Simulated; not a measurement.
Spin states of TiO, started linear. Each multiplicity (1, 3, 5) was relaxed separately from this start (or a copy with other small noise):

```xyz
2

Ti     0.0318     0.0145    -1.0608
O     -0.0318    -0.0145     1.0608
```

Charge 0. Energies are electronic, without zero-point terms. Only these multiplicities were tried. The multiplicity alone is fixed; the spatial state is the one that the search reached.

Results with PBE0/def2-TZVP (unrestricted):

| state | ΔE (kcal/mol) | <S²> | point group | bonding | Hessian |
|---|---|---|---|---|---|
| broken-symmetry M_S = 0 state | 7.7 | 1.00 | C∞v | same bonds | minimum |
| triplet | 0.0 | 2.02 | C∞v | same bonds | minimum |
| quintet | 69.0 | 6.00 | C∞v | same bonds | minimum |

- broken-symmetry M_S = 0 state: Bonds (Å): Ti1–O2 1.596.
- triplet: Bond lengths (Å): Ti1–O2 1.599.
- quintet: Bond lengths (Å): Ti1–O2 1.899.

broken-symmetry M_S = 0 state: With <S²> = 1.00, this M_S = 0 solution mixes singlet and triplet and is not a pure singlet.
